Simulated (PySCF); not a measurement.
Cost of one run: spin–spin coupling job, `N#CC1=C[N+]([O-])=CC=C1`.

Method: B3LYP/pcJ-1 indirect spin-spin coupling, non-relativistic, gas phase (PySCF 2.14.0, density-fitted response routines). Geometry: GFN2-xTB. Work: spin–spin couplings from 4 perturbed nuclei, spin–dipole term left out, density fitting. The input is one job of a driver script: a line of settings, then coordinates in Å.

Input:
```
{"job": {"kind": "j", "xc": "B3LYP", "basis": "pcJ-1"}, "charge": 0, "multiplicity": 1}
N      3.569867    -0.583124     0.056970
C      2.440909    -0.394521     0.039514
C      1.046640    -0.137234     0.016505
C      0.572789     1.176019    -0.007634
C     -0.800825     1.356378    -0.030436
C     -1.644672     0.271394    -0.028236
N     -1.179477    -1.004487    -0.004779
O     -1.967442    -1.973050    -0.004308
C      0.159879    -1.200212     0.017201
H      1.256356     2.008602    -0.009694
H     -1.222975     2.348420    -0.050543
H     -2.719814     0.362302    -0.045887
H      0.484377    -2.229999     0.033601
```

Hardware: Arm Neoverse V2, one thread, on a shared host.

The basis has 283 functions.

Q: Estimate the wall time.

A: About 62 s. The SCF took 18 cycles.

The SCF part of the output:
```
coarse grid: 12208 points
cycle   1  E = -415.4160649712  dE =  1.911e+00  |g| = 1.004e+00  |ddm| = 3.759e+00
cycle   2  E = -411.6342861265  dE =  3.782e+00  |g| = 3.314e+00  |ddm| = 3.403e+00
cycle   3  E = -415.3598194648  dE = -3.726e+00  |g| = 9.771e-01  |ddm| = 3.248e+00
cycle   4  E = -415.5980922090  dE = -2.383e-01  |g| = 2.520e-01  |ddm| = 8.479e-01
cycle   5  E = -415.6067771311  dE = -8.685e-03  |g| = 1.716e-01  |ddm| = 2.489e-01
cycle   6  E = -415.6131712130  dE = -6.394e-03  |g| = 5.934e-02  |ddm| = 1.703e-01
cycle   7  E = -415.6138126196  dE = -6.414e-04  |g| = 2.749e-02  |ddm| = 5.404e-02
cycle   8  E = -415.6139351722  dE = -1.226e-04  |g| = 1.323e-02  |ddm| = 2.375e-02
cycle   9  E = -415.6139726525  dE = -3.748e-05  |g| = 5.306e-03  |ddm| = 1.240e-02
cycle  10  E = -415.6139785720  dE = -5.920e-06  |g| = 1.312e-03  |ddm| = 4.767e-03
final grid: 121928 points
cycle  11  E = -415.6946101938  dE = -1.511e-04  |g| = 6.445e-03  |ddm| = 2.771e-02
cycle  12  E = -415.6945896853  dE =  2.051e-05  |g| = 1.172e-02  |ddm| = 1.385e-02
cycle  13  E = -415.6946161412  dE = -2.646e-05  |g| = 2.964e-03  |ddm| = 1.223e-02
cycle  14  E = -415.6946176921  dE = -1.551e-06  |g| = 1.193e-03  |ddm| = 3.867e-03
cycle  15  E = -415.6946179525  dE = -2.604e-07  |g| = 4.940e-04  |ddm| = 1.196e-03
cycle  16  E = -415.6946180078  dE = -5.529e-08  |g| = 1.366e-04  |ddm| = 4.289e-04
cycle  17  E = -415.6946180116  dE = -3.769e-09  |g| = 3.500e-05  |ddm| = 1.151e-04
cycle  18  E = -415.6946180118  dE = -2.630e-10  |g| = 1.490e-05  |ddm| = 4.196e-05
converged SCF energy = -415.6946180118
```

On the final grid dE counts from the start density on that grid.

The host was shared with other jobs, so the times are rough.
